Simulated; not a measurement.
Breaking the Ga1–H2 bond in GaH (multiplicity 1 held). Energies count from the point at 1.689 Å.


R- and RO- levels are restricted; in cc, def2 and unpolarised 6-31G sets they are followed outwards from rest. U- levels take the lowest unrestricted solution at each point, which mixes spins at long bonds. Active spaces are followed from rest. Full CI gives the lowest state of the spin. Levels need not reach the same state.

Cores are frozen in the correlated methods. Filled d and f shells under p-block atoms count as core.

Programs: an electronic-structure code. Values without a source in brackets are computed.

The comparison value is 2.936 eV (FCI/cc-pVTZ). Full CI is exact for the correlated electrons in its own basis alone.

Task: Order these levels by the size of their error in the energy at R = 6.756 Å, against full CI in the same basis, smallest first: SC-NEVPT2 on CASSCF(4,5)/cc-pVTZ, R-CCSDT/cc-pVTZ, R-SCS-MP2/cc-pVTZ, R-CCSD/cc-pVTZ, U-SCS-MP2/cc-pVTZ. Give each level's value less the comparison value.

Result: R-CCSDT/cc-pVTZ (0.007 eV), U-SCS-MP2/cc-pVTZ (-0.048 eV), SC-NEVPT2 on CASSCF(4,5)/cc-pVTZ (-0.145 eV), R-CCSD/cc-pVTZ (0.260 eV), R-SCS-MP2/cc-pVTZ (0.746 eV)

R-CCSD ends too high at this distance because one closed-shell determinant is a poor reference for the broken bond: the excess is a failure of the method, not part of the bond's true energy.

Doubts at one or more of the structures used: other coupled-cluster roots lie near (R-CCSDT/cc-pVTZ, R-CCSD/cc-pVTZ); T1 above 0.05 (R-CCSDT/cc-pVTZ, R-CCSD/cc-pVTZ); a restricted determinant that unrestricted orbitals would lower (R-CCSDT/cc-pVTZ, R-SCS-MP2/cc-pVTZ, R-CCSD/cc-pVTZ); a spin-contaminated determinant (U-SCS-MP2/cc-pVTZ).
